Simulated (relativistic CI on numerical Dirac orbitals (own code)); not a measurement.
Rg⁵¹⁺: sensitivity of the levels to the model

Base calculation: Dirac-Coulomb-Breit CI, KLI orbitals optimised for each configuration, a model potential for QED, unscaled Slater integrals.

CI space (outside the closed core [Ar] 3d10 4s2): 4p6 4d10 4f14, 4p6 4d10 4f13 5s, 4p6 4d10 4f12 5s2, 4p6 4d10 4f13 5p, 4p6 4d10 4f12 5s 5p, 4p6 4d9 4f14 5s, 4p6 4d10 4f13 5d, 4p6 4d9 4f13 5s2, 4p6 4d10 4f12 5s 5d, 4p6 4d10 4f12 5p2, 4p6 4d10 4f13 5f, 4p6 4d9 4f13 5s 5p, 4p6 4d9 4f14 5p, 4p6 4d10 4f12 5p 5d, 4p6 4d10 4f13 6s, 4p6 4d8 4f14 5s2, 4p6 4d10 4f13 5g, 4p6 4d9 4f13 5s 5d, 4p6 4d9 4f13 5p2, 4p6 4d10 4f12 5d2, 4p5 4d10 4f13 5s2, 4p6 4d9 4f14 5d, 4p6 4d10 4f13 6p, 4p5 4d10 4f14 5s, 4p6 4d8 4f14 5s 5p, 4p6 4d9 4f13 5p 5d, 4p6 4d10 4f13 6d, 4p5 4d10 4f13 5s 5p, 4p6 4d9 4f14 5f, 4p6 4d10 4f13 6f, 4p6 4d8 4f14 5s 5d, 4p6 4d8 4f14 5p2, 4p6 4d9 4f13 5d2, 4p6 4d10 4f13 7s, 4p6 4d9 4f14 6s, 4p5 4d10 4f14 5p. Levels of other configurations are missing.

Variants: (1) P86 correlation estimate; (2) Breit term removed; (3) only the first 3 configurations. Shifts of the energy above 4p6 4d10 4f14 1S_0, in eV, for the lowest level and the first level of each name with at least 55 % of one term (blank where a level changes its place among those of its configuration and J or its character, or is not in the variant):

| Level | Base | Δ(1) | Δ(2) | Δ(3) |
| --- | --- | --- | --- | --- |
| 4p6 4d10 4f14 1S_0 | 0.000 | 0.000 | 0.000 | 0.000 |
| 4p6 4d10 4f13 5s 3F°_4 | 394.481 | +1.534 | -2.169 | +0.050 |
| 4p6 4d10 4f13 5s 3F°_2 | 430.443 | +1.534 | -1.334 | +0.118 |
| 4p6 4d10 4f13 5p 3D_3 | 506.404 | +1.829 | -4.197 |  |
| 4p6 4d10 4f13 5p 3G_3 | 542.495 | +1.829 | -3.167 |  |
| 4p6 4d10 4f13 5p 3G_5 | 773.683 | +1.829 | -1.447 |  |
| 4p6 4d10 4f13 5p 3F_4 | 778.238 | +1.829 | -1.517 |  |
| 4p6 4d10 4f12 5s2 3H_6 | 801.190 | +2.892 | -4.426 | +1.168 |
| 4p6 4d10 4f12 5s2 3F_4 | 803.198 | +2.892 | -4.801 | +1.392 |
| 4p6 4d10 4f13 5p 3D_1 | 807.378 | +1.828 | -0.701 |  |
| 4p6 4d10 4f12 5s2 3P_0 | 824.665 | +2.892 | -5.520 | +2.179 |
| 4p6 4d10 4f12 5s2 3H_5 | 836.195 | +2.892 | -3.610 | +1.160 |
| 4p6 4d10 4f12 5s2 3F_3 | 839.596 | +2.892 | -3.965 | +1.360 |
| 4p6 4d10 4f12 5s2 3P_2 | 846.753 | +2.892 | -4.036 | +1.585 |

At this charge energies of transitions that change n are usually good to better than 1 %, and those within a shell (Δn = 0) to a few per cent.

Ionisation energy from the two ground configurations alone: base 2936 eV; P86 correlation estimate 2938.43 eV; Breit term removed 2937.14 eV.

LS names give the leading component of a level, which can be under half, so a name can repeat, a term be missing and a line seem to break the LS rules.

Run times: 4 timed runs behind this took 0.26 to 9.9 s of wall time each, on one thread (processor not recorded).
